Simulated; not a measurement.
Reactions of `[CH3][GeH]([Cl])[Cl]`.

Calculated with an electronic-structure code (gas phase, PBE0-D4/def2-TZVP geometries, no zero-point term in ΔE). CCSD(T)/CBS is the MP2 limit (def2-TZVPP, def2-QZVPP) plus CCSD(T) − MP2 in def2-TZVPP, frozen cores. This one scheme is used for every species. Functionals use def2-TZVPP. For Ge outer-core shells are correlated without core-valence functions, which leaves a few kJ/mol of doubt a bond. Scalar relativity is left out up to krypton. Each species was taken in one conformer, which may not be the lowest.

```json
{"reaction": "`[CH3][GeH]([Cl])[Cl]` + `BNB` → `BN(B)C` + `[Cl][GeH2][Cl]`", "ωB97M-V (kcal/mol)": "20.0", "CCSD(T)/def2-SVP (kcal/mol)": "16.6", "LDA (SPW92) (kcal/mol)": "17.6", "CCSD(T)/CBS(def2) (kcal/mol)": "20.3"}
{"reaction": "`[CH3][GeH]([Cl])[Cl]` + `CNBCl` → `C[NH][GeH]([Cl])[Cl]` + `CBCl`", "ωB97M-V (kcal/mol)": "28.4", "CCSD(T)/def2-SVP (kcal/mol)": "28.7", "LDA (SPW92) (kcal/mol)": "30.1", "CCSD(T)/CBS(def2) (kcal/mol)": "28.0"}
{"reaction": "`[CH3][GeH]([Cl])[Cl]` + `[OH][Ge][SH]` → `C[O][Ge][SH]` + `[Cl][GeH2][Cl]`", "ωB97M-V (kcal/mol)": "25.6", "CCSD(T)/def2-SVP (kcal/mol)": "20.1", "LDA (SPW92) (kcal/mol)": "23.4", "CCSD(T)/CBS(def2) (kcal/mol)": "26.5"}
{"reaction": "`[CH3][GeH]([Cl])[Cl]` + HCl → `[Cl][GeH]([Cl])[Cl]` + CH₄", "ωB97M-V (kcal/mol)": "-17.3", "CCSD(T)/def2-SVP (kcal/mol)": "-18.2", "LDA (SPW92) (kcal/mol)": "-16.1", "CCSD(T)/CBS(def2) (kcal/mol)": "-16.1"}
```

Largest T1 diagnostic: 0.015, for `C[O][Ge][SH]`.

Wall-clock times of runs on species here (2 to 11 atoms): CCSD(T)/def2-SVP single point (12 runs), 0.1 to 17 s each; B97M-V/def2-TZVPP single point (12 runs), 0.7 to 22 s each; MP2/def2-QZVPP single point (9 runs), 5.5 to 49 s each; PBE0-D4/def2-TZVP vibrational analysis (12 runs), 1.5 s to 6 min each. They ran on 2 to 4 threads of various AMD EPYC and Arm Neoverse processors (where recorded). Some hosts were shared with other jobs. The program was a development build.
